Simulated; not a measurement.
Basis-set series for C2H4GaNO, SMILES `O[C]1([GaH2])C=N1`. Charge 0, multiplicity 1. The structure was optimised at the PBE0-D4/def2-TZVP level. It is one conformer, not always the lowest.

```csv
atom,x (Å),y (Å),z (Å)
O1,-0.720,0.418,-1.438
C2,-0.054,0.206,-0.234
Ga3,-0.734,-1.327,0.800
C4,1.229,0.838,-0.030
N5,0.322,1.481,0.549
H6,-0.400,1.233,-1.842
H7,-1.956,-2.161,0.299
H8,0.026,-1.636,2.137
H9,2.288,0.948,-0.241
```

```
functional       basis  functions  energy (Eh)  HOMO (eV)  LUMO (eV)
   PBE0-D4    def2-SVP        108  -2132.45162      -7.01      -1.70
   PBE0-D4  def2-QZVPP        437  -2132.99418      -7.19      -1.82
   ωB97M-V    def2-SVP        108  -2132.75543      -9.25       0.05
   ωB97M-V  def2-QZVPP        437  -2133.30276      -9.46      -0.20
```

(1) Give the rows for def2-TZVPP. (Best estimate.)

Results:

(1) Computed: 
| functional | basis | functions | energy (Eh) | HOMO (eV) | LUMO (eV) |
| --- | --- | --- | --- | --- | --- |
| PBE0-D4 | def2-TZVPP | 228 | -2132.93876 | -7.15 | -1.77 |
| ωB97M-V | def2-TZVPP | 228 | -2133.24921 | -9.42 | -0.04 |

Scalar relativity is left out up to krypton.

Wall-clock times of runs on this molecule (9 atoms): PBE0-D4/def2-SVP single point, 1.2 s; PBE0-D4/def2-QZVPP single point, 7.5 s; wB97M-V/def2-TZVPP single point, 11 s; PBE0-D4/def2-TZVP relaxation, 2.2 min. They ran on 4 threads of Arm Neoverse V1. The hosts were shared, so the times are rough. The program was a development build.
